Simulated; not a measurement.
Geometry optimisation, RKS PBE-D4/6-31G.

input.yaml

```yaml
crystal:
  periodic: [false, false, false]
  atoms:
    - { symbol: O, position_ang: [-1.8671, 1.2591, 0.338] }
    - { symbol: C, position_ang: [-0.7312, 0.7028, 0.5128] }
    - { symbol: S, position_ang: [0.0536, 1.0026, 1.9019] }
    - { symbol: O, position_ang: [-0.3252, -0.0574, -0.5369] }
    - { symbol: Si, position_ang: [-0.93518, -0.35055, -1.99215] }
    - { symbol: H, position_ang: [-2.106, 1.8645, 1.1051] }
    - { symbol: H, position_ang: [-2.25369, -1.06416, -1.8167] }
    - { symbol: H, position_ang: [-0.06379, -1.21953, -2.77958] }
    - { symbol: H, position_ang: [-1.19025, 0.95797, -2.70197] }
basis:
  gaussian: { orbitals: "6-31G" }
hamiltonian:
  xc: pbe
  dispersion: d4
relax:
  f_tol: 0.015
  max_steps: 40
output:
  orbitals: {}
```

Command:

```bash
$ dft run input.yaml --threads 1 --pin off --max-ram 2048MiB --backend cpu --events-out ev --progress --plain --runs-dir out
```

Where does it end, and by what steps?

It converged. Limits of this set-up: no polarisation functions. After 7 steps the energy has fallen by 1.013 eV; H6 moved furthest, 0.21 Å.

```
step  energy less start (eV)  largest force component (eV/Å)  accepted
   0                  0.0000                           5.285       yes
   1                 -0.7078                           2.869       yes
   2                 -0.8884                           0.957       yes
   3                 -0.9006                           0.907       yes
   4                 -0.9835                           0.549       yes
   5                 -1.0095                           0.319       yes
   6                 -1.0131                           0.056       yes
   7                 -1.0133                           0.010       yes
```

```xyz
9
Properties=species:S:1:pos:R:3
O -1.878 1.226 0.206
C -0.638 0.699 0.547
S 0.138 0.984 2.023
O -0.156 -0.056 -0.451
Si -1.034 -0.318 -2.020
H -2.220 1.780 0.953
H -2.349 -1.007 -1.756
H -0.068 -1.214 -2.743
H -1.212 1.002 -2.726
```

The run took 30 s on 1 thread of Arm Neoverse V1, on a shared host, peak memory 0.16 GiB.
